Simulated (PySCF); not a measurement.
NMR data sheet: C8H11PSi

- Formula: C8H11PSi
- SMILES: [SiH3]c1cpccc1C1CC1
- InChI: InChI=1S/C8H11PSi/c10-8-5-9-4-3-7(8)6-1-2-6/h3-6H,1-2H2,10H3
- Point group of the computed structure: C1
- Carbon signals: 7
- Proton signals: 7

Molfile (atoms numbered from 1):
```
C8H11PSi
     RDKit          3D

 21 22  0  0  0  0  0  0  0  0999 V2000
    1.7967   -1.5785    0.6635 Si  0  0  0  0  0  4  0  0  0  0  0  0
    1.2124    0.2053    0.4004 C   0  0  0  0  0  0  0  0  0  0  0  0
    2.0039    1.2262    0.9006 C   0  0  0  0  0  0  0  0  0  0  0  0
    1.7196    2.9324    0.7932 P   0  0  0  0  0  0  0  0  0  0  0  0
    0.2375    2.9123   -0.1030 C   0  0  0  0  0  0  0  0  0  0  0  0
   -0.4181    1.7746   -0.5194 C   0  0  0  0  0  0  0  0  0  0  0  0
    0.0180    0.4761   -0.2794 C   0  0  0  0  0  0  0  0  0  0  0  0
   -0.7913   -0.6647   -0.7900 C   0  0  0  0  0  0  0  0  0  0  0  0
   -2.2881   -0.6158   -0.8477 C   0  0  0  0  0  0  0  0  0  0  0  0
   -1.6130   -1.5001    0.1540 C   0  0  0  0  0  0  0  0  0  0  0  0
    1.8065   -2.3019   -0.6102 H   0  0  0  0  0  0  0  0  0  0  0  0
    0.9217   -2.2571    1.6204 H   0  0  0  0  0  0  0  0  0  0  0  0
    3.1613   -1.5270    1.1928 H   0  0  0  0  0  0  0  0  0  0  0  0
    2.9139    0.9471    1.4198 H   0  0  0  0  0  0  0  0  0  0  0  0
   -0.1944    3.8736   -0.3543 H   0  0  0  0  0  0  0  0  0  0  0  0
   -1.3341    1.9000   -1.0838 H   0  0  0  0  0  0  0  0  0  0  0  0
   -0.3000   -1.2062   -1.5922 H   0  0  0  0  0  0  0  0  0  0  0  0
   -2.7926    0.2622   -0.4737 H   0  0  0  0  0  0  0  0  0  0  0  0
   -2.7833   -1.0723   -1.6918 H   0  0  0  0  0  0  0  0  0  0  0  0
   -1.6374   -2.5694    0.0103 H   0  0  0  0  0  0  0  0  0  0  0  0
   -1.6482   -1.1999    1.1903 H   0  0  0  0  0  0  0  0  0  0  0  0
  1  2  1  0
  2  3  2  0
  3  4  1  0
  4  5  2  0
  5  6  1  0
  6  7  2  0
  7  8  1  0
  8  9  1  0
  9 10  1  0
  7  2  1  0
 10  8  1  0
  1 11  1  0
  1 12  1  0
  1 13  1  0
  3 14  1  0
  5 15  1  0
  6 16  1  0
  8 17  1  0
  9 18  1  0
  9 19  1  0
 10 20  1  0
 10 21  1  0
M  END
```

All values are calculated (PySCF 2.14.0 with density-fitted response routines): geometry from GFN2-xTB, NMR shieldings at PBE0/pcSseg-1/GIAO. One computed conformer, no solvent, equivalent nuclei averaged, non-relativistic Hamiltonian.

Chemical shifts δ = σref − σ; ¹H, ¹³C, ²⁹Si against TMS; H3PO4 for ³¹P, all at this level.

| carbon | δC, type | δH (multiplicity) | HMBC from (2–3 bonds) | span of the C tensor (ppm) |
| --- | --- | --- | --- | --- |
| C2 | 146.0, C | – | H14, H16, H11/H12/H13, H17 | 237 |
| C3 | 174.4, CH | 9.56 (m) | H15, H11/H12/H13 | 328 |
| C5 | 168.3, CH | 9.31 (m) | H14, H16 | 332 |
| C6 | 138.3, CH | 8.12 (m) | H15, H17 | 230 |
| C7 | 154.6, C | – | H14, H15, H16, H11/H12/H13, H17, H19/H20, H18/H21 | 235 |
| C8 | 23.4, CH | 2.30 (m) | H16, H19/H20, H18/H21 | 82 |
| C9/C10 | 9.6, CH2 | H18 0.70 (m); H19 1.01 (m) | H17, H19/H20, H18/H21 | 59 |

Other nuclei:
```tsv
atoms	nucleus	environment	δ (ppm)	σ (ppm)
H11/H12/H13	¹H	hydrogen on a silicon bonded to C	4.69	27.03
P4	³¹P	phosphorus bonded to 2 C, in a 6-membered ring	215.4	103.0
Si1	²⁹Si	silicon bonded to C, 3 H	-67.9	417.1
```

- δC 174.4, 168.3, 138.3: aromatic CH.
- δC 154.6, 146.0: substituted aromatic carbon.
- δC 23.4, 9.6: three-membered-ring carbon; carbons of three-membered rings are unusually shielded.
- δH 9.56, 9.31, 8.12: hydrogen on an aromatic CH; ring-current deshielding.
- δH 4.69: hydrogen on a silicon bonded to C.

Splittings by ³¹P in the carbon and heteronuclear signals aren't shown, as no couplings were computed. Shifts are as computed. Against solution values, carbons near 30 ppm lie about +3 ppm off and those near 130 ppm about +5 ppm. Of 1211 compounds with measured shifts, 218 miss one by over three times the rms of a fit or turn the order of signals round; such compounds aren't used in these exercises. Experimental scales use liquid or dissolved standards, which lie at an offset from isolated H3PO4. No couplings were computed; multiplicities are counted from neighbouring protons, with m where these are inequivalent, close in shift, in a saturated or five-membered ring or joined by F or P, and br s for small geminal =CH2 splittings.

Timing: the PBE0/pcSseg-1 NMR shielding run behind this (21 atoms in its input) needed 49 s (wall time) on one thread of Arm Neoverse V2, with a peak memory of 1.1 GiB. The host was shared with other jobs, which can slow a run.
